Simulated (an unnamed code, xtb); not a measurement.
## CH3BrClSi: where a starting geometry ends

The starting geometry of this gas-phase doublet has its atoms placed at random.

```
atom    x (Å)    y (Å)    z (Å)
   C  -1.5551  -0.2214  -0.1685
  Br  -0.8509   1.4101   0.9987
  Cl   0.8624  -1.5944  -0.2591
  Si   1.5079   0.7935  -0.3042
   H  -1.7075  -0.7979   1.0672
   H  -0.8043   0.8619  -0.4348
   H   0.4316   2.2515   0.3275
```

Q: Guess where an optimisation with r2SCAN-D4/def2-SVP ends from this start.

A: It ends as a structure with Br2 bridging C1 and Si4, given below by its coordinates. Distances that change by over a tenth: C1–Br2 (2.13 → 1.86 Å). Contacts that open: Br2–H6 (1.54 → 2.54 Å), Br2–H7 (1.67 → 2.95 Å). Contacts that close: C1–H5 (1.37 → 1.09 Å), C1–H6 (1.34 → 1.09 Å), Cl3–Si4 (2.47 → 2.13 Å), Si4–H7 (1.92 → 1.54 Å).

The energy falls by 8.96 eV over 40 steps:

| step | E − E(last) (eV) |
| --- | --- |
| 1 | 8.962 |
| 5 | 2.253 |
| 10 | 0.384 |
| 14 | 0.354 |
| 18 | 0.293 |
| 23 | 0.043 |
| 27 | 0.025 |
| 31 | 0.012 |
| 36 | 0.001 |
| 40 | 0.000 |

Final geometry (Å):

```xyz
7

C    -1.7460    0.2723    0.2763
Br   -0.7742    1.2269    1.5487
Cl    1.6287   -1.1245    0.3366
Si    1.6597    1.0086    0.3476
H    -1.3597   -0.7255    0.0603
H    -2.3460    0.8677   -0.4127
H     0.8216    1.1781   -0.9301
```

From the same start GFN2-xTB ends elsewhere, in pieces: CH2Br + ClHSi.

From so rough a start the end depends on the optimiser's path, so another program may land elsewhere. No frequencies were run, so the end isn't proven a minimum. Open shells are spin-unrestricted. Run with the unnamed code, 6.3 min on 2 threads of Arm Neoverse V2, with other jobs on the host.
